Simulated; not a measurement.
Reaction: BH2S (SMILES [S]B, doublet) → BH2S (SMILES [BH]S, doublet)
Each species at its own B3LYP-D3(BJ)/def2-TZVP minimum.

Total energies in hartree. Radicals and triplets start from unrestricted determinants; spin-orbit coupling is neglected. Cores are frozen in correlated methods. No relativity.

```tsv
species	HF/cc-pV(T+d)Z	CCSD(T)/cc-pV(T+d)Z	HF/cc-pV(Q+d)Z	CCSD(T)/cc-pV(Q+d)Z	CCSDT(Q)/cc-pV(T+d)Z
1: BH2S (SMILES [S]B, doublet)	-423.39912	-423.69611	-423.40412	-423.71909	-423.69816
2: BH2S (SMILES S[BH], doublet)	-423.36224	-423.66146	-423.36730	-423.68550	-423.66331
```

### Question
Work out the isomerisation energy (enthalpy at 298 K, B3LYP-D3(BJ) rigid-rotor harmonic-oscillator terms) in kcal/mol: take Hartree-Fock from cc-pV(Q+d)Z, extrapolate the CCSD(T) correlation energy as X^-3 (X = 3, 4), and add CCSDT(Q) - CCSD(T) in cc-pV(T+d)Z. The further terms named in the bracket sum to -0.00069 hartree. 1 hartree = 627.51 kcal/mol.

### Answer

Species 1: correlation (64·(-0.31497) - 27·(-0.29699))/37 = -0.32809; step -0.00205; E1 = -423.40412 + (-0.32809) + (-0.00205) = -423.73426
Species 2: correlation (64·(-0.31820) - 27·(-0.29922))/37 = -0.33205; step -0.00185; E2 = -423.36730 + (-0.33205) + (-0.00185) = -423.70120
-1·E1 +1·E2 -0.00069 = 0.03237 hartree = 20.3 kcal/mol.
